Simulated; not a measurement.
The cluster Ge2C3 (the lowest singlet isomer of a short search). Total charge 0; singlet. Geometry PBE-D4/def2-SVP, basis def2-TZVP.

```tsv
atom	x (Å)	y (Å)	z (Å)
Ge1	1.797	-1.499	2.025
Ge2	-1.785	1.524	-2.018
C3	-0.765	0.626	-0.849
C4	-0.005	-0.010	-0.003
C5	0.757	-0.641	0.845
```

```json
{"run": "A", "HOMO (eV)": "-5.99", "LUMO (eV)": "-3.53"}
{"run": "B", "HOMO (eV)": "-6.22", "LUMO (eV)": "-3.14"}
{"run": "C", "HOMO (eV)": "-5.34", "LUMO (eV)": "-3.56"}
{"run": "D", "HOMO (eV)": "-5.74", "LUMO (eV)": "-3.75"}
{"run": "E", "HOMO (eV)": "-5.54", "LUMO (eV)": "-3.71"}
```

The structure comes from a short search, and lower isomers may exist.

Q: The runs used BLYP, PBE, PBE0, r2SCAN, r2SCANh. Estimate which is which.

A: A r2SCANh (10 % exact exchange); B PBE0 (25 % exact exchange); C BLYP (0 % exact exchange); D r2SCAN (0 % exact exchange); E PBE (0 % exact exchange). Exact exchange lowers occupied and raises empty levels; among semilocal functionals meta-GGAs tend to open the gap a little, and such runs are hard to tell apart. The gap grows from 1.79 eV (BLYP) to 3.08 eV (PBE0).

Cost: 5 timed runs behind this (inputs of 5 atoms) took 1.4 to 3.6 s of wall time each (median 2.9 s), on 4 threads of Arm Neoverse V2. Of these: PBE-D4/def2-TZVP single point, 1.4 s. The hosts were shared, so the times are rough. The program was a development build.
